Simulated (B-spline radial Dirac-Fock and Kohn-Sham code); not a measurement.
Calculated with a radial finite-basis atomic code, using Dirac-Fock (average of configuration) total-energy differences with a finite nucleus, the Breit interaction including its frequency dependence, and self-energy and vacuum-polarisation corrections. Electron correlation is not included.

**Question.** An atom or ion in its tabulated ground configuration has these computed binding energies (the last is its least bound level). Which is it?

| level | binding energy (eV) |
| --- | --- |
| 1s | 30605.9 |
| 2s | 7215.8 |
| 2p | 6971.2 |

**Answer.** Cd⁴³⁺: Z = 48 with 5 electrons, [He] 2s2 2p1. The hydrogen-like estimate √(E/Ry) = 47.4 for the K level lies 0.6 below Z (screening lowers it, relativity raises it); the outermost level, at 6971.2 eV, points to the charge.

**Question.** An atom or ion in its tabulated ground configuration has these computed binding energies (the last is its least bound level). Which is it?

```
level  binding energy (eV)
    K             123453.3
   L1              29183.7
   L2              28461.0
   L3              24573.9
   M1              11825.9
 M2,3              10898.6
```

**Answer.** U⁷⁹⁺: Z = 92 with 13 electrons, [Ne] 3s2 3p1. The hydrogen-like estimate √(E/Ry) = 95.3 for the K level lies 3.3 above Z (screening lowers it, relativity raises it); the outermost level, at 10898.6 eV, points to the charge.

**Question.** Identify the element and charge state from the binding energies below (tabulated ground configuration; the least bound level is included).

```csv
level,binding energy (eV)
2p1/2,16694.7
3s,4606.9
3p3/2,3743.6
3d3/2,3242.1
3d5/2,3127.3
4f5/2,614.3
5p,494.7
```

**Answer.** Po¹⁹⁺: Z = 84 with 65 electrons, [Kr] 4d10 4f14 5s2 5p3.
